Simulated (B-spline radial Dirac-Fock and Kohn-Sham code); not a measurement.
# Relativistic shifts of the levels of Pa⁸⁺

System: the Pa⁸⁺ ion, configuration [Xe] 4f14 5d10 6s2 6p3.

Both columns are ΔSCF binding energies of the configuration average from an atomic code on a B-spline grid: non-relativistic Hartree-Fock with a point nucleus, and Dirac-Fock with a finite nucleus and the Coulomb interaction alone, averaged over the two j levels with weights 2j+1.

```
shell  Hartree-Fock (eV)  Dirac-Fock (eV)  shift (eV)  shift (%)
   1s            98894.0         113416.8   +14522.79     +14.69
   2s            17332.0          21326.6    +3994.68     +23.05
   2p            16738.8          18109.5    +1370.67      +8.19
   3s             4485.2           5508.2    +1023.00     +22.81
   3p             4196.6           4586.6     +389.92      +9.29
   3d             3663.4           3631.5      -31.84      -0.87
   4s             1237.4           1511.3     +273.93     +22.14
   4p             1103.8           1201.7      +97.92      +8.87
   4d              856.7            842.7      -13.96      -1.63
   4f              513.5            475.7      -37.76      -7.35
   5s              362.1            425.8      +63.73     +17.60
   5d              211.9            204.8       -7.04      -3.32
   6s              129.3            144.6      +15.38     +11.90
   6p              112.1            116.0       +3.89      +3.47
```

Relativity binds 1s, 2s, 2p, 3s, 3p, 4s, 4p, 5s, 6s, 6p more strongly, among those listed most of all 2s in relative terms, and 3d, 4d, 4f, 5d more weakly, because the contracted s and p shells screen the nucleus better.

Values without a named source are computed, but for edge energies of neutral atoms, which are taken from tables.
